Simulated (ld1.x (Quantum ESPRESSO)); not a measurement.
**V: TM pseudisation with PBE, scalar-relativistic reference atom.**

Input for ld1.x (Quantum ESPRESSO) 7.5:

```
&input
   title='V', zed=23., rel=1, dft='PBE', iswitch=3,
   config='[Ar] 3d3 4s1 4p0',
   nld=3, rlderiv=2.70, eminld=-3.0, emaxld=5.0, deld=0.02
 /
 &inputp
   pseudotype=2, tm=.true., lloc=-1, rcloc=1.50,
   nlcc=.true., rcore=1.10,
   file_pseudopw='V.UPF', file_wfcaegen='ae.wfc', file_wfcncgen='nc.wfc', file_beta='beta', file_chi='chi'
 /
3
4S  1  0   1.00   0.00  2.50  2.50  0.0
4P  2  1   0.00   0.00  1.20  1.20  0.0
3D  3  2   3.00   0.00  1.25  1.25  0.0
 &test
   configts(1)='3d3 4s1 4p0'
 /
```

Command:

```bash
ld1.x < V.in > V.out
```

Resulting log (shortened: banner, matrices, multipoles, cross overlaps and the repeated all-electron block are left out):

```
Program LD1 v.7.5
     --------------------------- All-electron run ----------------------------

     V
     scalar relativistic calculation

     atomic number is 23.00
     dft =PBE   lsd =0 sic =0 latt =0  beta=0.20 tr2=1.0E-14
     Exchange-correlation= PBE
                           (   1   4   3   4   0   0   0)
     mesh =1181 r(mesh) = 100.93793 a.u. xmin = -7.00 dx = 0.01250
     1 Ry =  13.60569312 eV, c = 137.03599908

     n l     nl                  e(Ry)          e(Ha)          e(eV)
     1 0     1S 1( 2.00)      -394.8615      -197.4308     -5372.3651
     2 0     2S 1( 2.00)       -44.8464       -22.4232      -610.1663
     2 1     2P 1( 6.00)       -37.5357       -18.7678      -510.6988
     3 0     3S 1( 2.00)        -5.7207        -2.8604       -77.8346
     3 1     3P 1( 6.00)        -3.7962        -1.8981       -51.6505
     3 2     3D 1( 3.00)        -0.9285        -0.4642       -12.6326
     4 0     4S 1( 1.00)        -0.8012        -0.4006       -10.9002
     4 1     4P 1( 0.00)        -0.5023        -0.2512        -6.8345

     final scf error:  4.0E-15 reached in  22 iterations

     Etot =   -1897.444328 Ry,    -948.722164 Ha,  -25816.045246 eV

     Ekin =    1915.055809 Ry,     957.527904 Ha,   26055.661649 eV
     Encl =   -4504.197628 Ry,   -2252.098814 Ha,  -61282.730690 eV
     Eh   =     781.589483 Ry,     390.794741 Ha,   10634.066648 eV
     Exc  =     -89.891992 Ry,     -44.945996 Ha,   -1223.042853 eV

     normalization and overlap integrals

     s(1S/1S) =  1.000000  <r> =   0.0664  <r2> =    0.0059  r(max) =   0.0435
     s(2S/2S) =  1.000000  <r> =   0.3082  <r2> =    0.1123  r(max) =   0.2565
     s(2P/2P) =  1.000000  <r> =   0.2741  <r2> =    0.0926  r(max) =   0.2074
     s(3S/3S) =  1.000000  <r> =   0.9489  <r2> =    1.0389  r(max) =   0.8204
     s(3P/3P) =  1.000000  <r> =   1.0167  <r2> =    1.2183  r(max) =   0.8411
     s(3D/3D) =  1.000000  <r> =   1.3832  <r2> =    2.5165  r(max) =   0.8954
     s(4S/4S) =  1.000000  <r> =   3.0431  <r2> =   10.5559  r(max) =   2.5909
     s(4P/4P) =  1.000000  <r> =   3.7888  <r2> =   16.4498  r(max) =   3.2043

     ------------------------ End of All-electron run ------------------------

     --------------------- Generating NC pseudopotential ---------------------

      Generating local potential from pseudized AE potential:
      Matching radius rcloc =   1.5000

      Local pseudo, rcloc= 1.514 Estimated cut-off energy=    10.51 Ry

      Computing core charge for nlcc:

       r > 1.11 : true rho core
       r < 1.11 : rho core = a sin(br)/r    a=  10.11  b=   2.22

      Integrated core pseudo-charge :   7.94

      Wfc   4S  rcut= 2.496  Using Troullier-Martins method

      Wfc   4P  rcut= 1.209  Using Troullier-Martins method

      Wfc   3D  rcut= 1.239  Using Troullier-Martins method

     ------------------- End of pseudopotential generation -------------------

     Computing logarithmic derivative in   2.70682

       Warning: n=2, l=1 expected 0 nodes, found 3
       Setting wfc to zero for this iteration
       (This warning will only be printed once per wavefunction)

     Computing logarithmic derivative in   2.70682
     Computing the partial wave expansion
     R is outside the sphere for l=    0 j= 0.00
     R is outside the sphere for l=    1 j= 0.00
     R is outside the sphere for l=    2 j= 0.00

     ---------------------- Testing the pseudopotential ----------------------

     V
     scalar relativistic calculation

     atomic number is 23.00   valence charge is  5.00
     dft =PBE   lsd =0 sic =0 latt =0  beta=0.20 tr2=1.0E-14
     mesh =1181 r(mesh) = 100.93793 xmin = -7.00 dx = 0.01250

     n l     nl             e AE (Ry)        e PS (Ry)    De AE-PS (Ry)
     3 2     3D   1( 3.00)       -0.92848       -0.92847       -0.00001
     1 0     4S   1( 1.00)       -0.80115       -0.80115        0.00000
     2 1     4P   1( 0.00)       -0.50232       -0.50232        0.00000

     eps = 8.6E-17  iter =  4

     Etot =   -1897.444328 Ry,    -948.722164 Ha,  -25816.045246 eV
     Etotps =   -22.956137 Ry,     -11.478069 Ha,    -312.334162 eV

     Ekin =      25.666619 Ry,      12.833310 Ha,     349.212144 eV
     Encl =     -32.063480 Ry,     -16.031740 Ha,    -436.245865 eV
     Ehrt =       8.499847 Ry,       4.249924 Ha,     115.646315 eV
     Ecxc =     -16.069676 Ry,      -8.034838 Ha,    -218.639083 eV
     (Ecc =     -11.163930 Ry,      -5.581965 Ha,    -151.893001 eV)
     Epseu=      -8.989448 Ry,      -4.494724 Ha,    -122.307673 eV

     ---------------------- End of pseudopotential test ----------------------
```

Note: ghost states, extra bound levels that the all-electron valence spectrum of the same l lacks: s at -51.7 eV, p at -38.9 eV. A true bound ghost makes a file unfit for plane-wave use. The 4p radius (1.20 bohr) lies inside the outermost node of the all-electron wave (1.29 bohr), which a nodeless pseudo-wave cannot match soundly.

Generation and configuration tests took about 1.8 s on one core of a shared server CPU.
